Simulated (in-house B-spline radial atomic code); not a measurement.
# BP86 excitations of Fr VIII (Fr7+)

Method: BP86. Computed with a B-spline radial code for spherical atoms: linear response of the closed shell [Xe] 4f14 5d10 6s2 with the functional's adiabatic kernel; scalar-relativistic (spin-free one-electron X2C), finite nucleus, no spin-orbit coupling, no double excitations, S, P, D and F terms only; shells from n = 4 respond. Only terms of natural parity with L up to 3 were computed.

Spin-orbit coupling is strong here, so these LS terms don't match observed levels.

Command:
```bash
python run_td.py task.json out
```
Settings (radii: box in bohr, nucleus in fm):
```
Z                        87
electrons                80
configuration            [Xe] 4f14 5d10 6s2
hamiltonian              x2c
method                   b88,p86
box_radius               12.81
rms_radius               5.6951
intervals                69
```

Time taken, with all properties: 1.6 s on 1 thread of Intel(R) Xeon(R) 6975P-C (Granite Rapids), with other jobs on the host.

The lowest states, in the order of their Tamm-Dancoff energies; the method's threshold (minus the highest occupied level) is 102.52 eV. Labels give the largest channel, * marks a mixed state, and oscillator strengths are full-response dipole values. Semilocal kernels can invert the small singlet-triplet splittings of Rydberg terms. Energies in eV:

| state | full response | Tamm-Dancoff | oscillator strength |
| --- | --- | --- | --- |
| 6s → 6p 3P | 19.548 | 19.620 | - |
| 6s → 6p 1P | ? | ? | ? |
| 6s → 5f 3F | ? | ? | - |
| 6s → 5f 1F | 39.24 | 39.26 | - |
| 6s → 6d 3D | 44.36 | 44.38 | - |
| 6s → 6d 1D | 45.22 | 45.25 | - |
| 6s → 7s 3S | 51.18 | 51.19 | - |
| 6s → 7s 1S | 51.82 | 51.86 | - |
| 5d → 6p 3P | 56.16 | 56.19 | - |
| 5d → 6p 3F | 56.39 | 56.41 | - |

Where does 6s → 5f 3F lie?

At 37.81 eV in full response, 37.87 eV in Tamm-Dancoff.

Where does 6s → 6p 1P lie?

At 23.371 eV in full response, 23.917 eV in Tamm-Dancoff, oscillator strength 1.74.

How large is the singlet-triplet splitting of 6s → 6p (P terms) in Tamm-Dancoff?

4.3 eV, from the unrounded values.

What polarisabilities and dispersion coefficient does the method give?

Dipole 3.839 bohr³, quadrupole 5.65 bohr⁵, C6 16.19 hartree·bohr⁶ for two such species.
